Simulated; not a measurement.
Species: U III. Configuration: [Rn] 5f2 7s1 7p1 (not the ground configuration). Method: scalar-relativistic Kohn-Sham, PBEsol, spin-polarised, spherical densities, finite nucleus; open shells are filled with parallel spins first (spin-orbit coupling, left out, can overturn this in heavy ions); Fermi nuclear charge, rms radius 5.8571 fm; computed with a radial shooting solver on a logarithmic mesh with Libxc functionals.

Normalised radial functions P(r) = r R(r), r in bohr:

| r | 7s down | 7p up |
|---|---|---|
| 0.001039 | 0.0298 | 0.0010 |
| 0.00143 | 0.0361 | 0.0017 |
| 0.001954 | 0.0427 | 0.0027 |
| 0.002691 | 0.0494 | 0.0045 |
| 0.003706 | 0.0548 | 0.0074 |
| 0.005104 | 0.0572 | 0.0120 |
| 0.007029 | 0.0536 | 0.0191 |
| 0.009679 | 0.0406 | 0.0294 |
| 0.01322 | 0.0162 | 0.0427 |
| 0.01821 | -0.0205 | 0.0580 |
| 0.02508 | -0.0610 | 0.0699 |
| 0.03454 | -0.0852 | 0.0680 |
| 0.04756 | -0.0655 | 0.0391 |
| 0.06549 | 0.0103 | -0.0204 |
| 0.08948 | 0.0989 | -0.0828 |
| 0.1232 | 0.1073 | -0.0904 |
| 0.1697 | -0.0239 | 0.0020 |
| 0.2337 | -0.1615 | 0.1218 |
| 0.3218 | -0.0761 | 0.1007 |
| 0.4432 | 0.1749 | -0.0892 |
| 0.6103 | 0.1987 | -0.2014 |
| 0.8338 | -0.1235 | -0.0287 |
| 1.148 | -0.3656 | 0.2614 |
| 1.581 | -0.1120 | 0.2804 |
| 2.178 | 0.4144 | -0.0740 |
| 2.999 | 0.6716 | -0.4909 |
| 4.13 | 0.4890 | -0.5895 |
| 5.642 | 0.1785 | -0.3439 |
| 7.77 | 0.0306 | -0.0989 |
| 10.7 | 0.0021 | -0.0118 |

7s down (empty): eigenvalue -16.998 eV, 6 radial nodes at r = 0.0154, 0.0633, 0.162, 0.356, 0.754, 1.70 bohr, <r> = 3.27 bohr, 90 % of the charge inside 4.58 bohr. 7p up: eigenvalue -12.975 eV, 5 radial nodes at r = 0.0595, 0.169, 0.387, 0.860, 2.07 bohr, <r> = 4.05 bohr, 90 % of the charge inside 5.68 bohr.

Run time: the calculation behind this needed 0.49 s of wall time on one thread (processor not recorded).
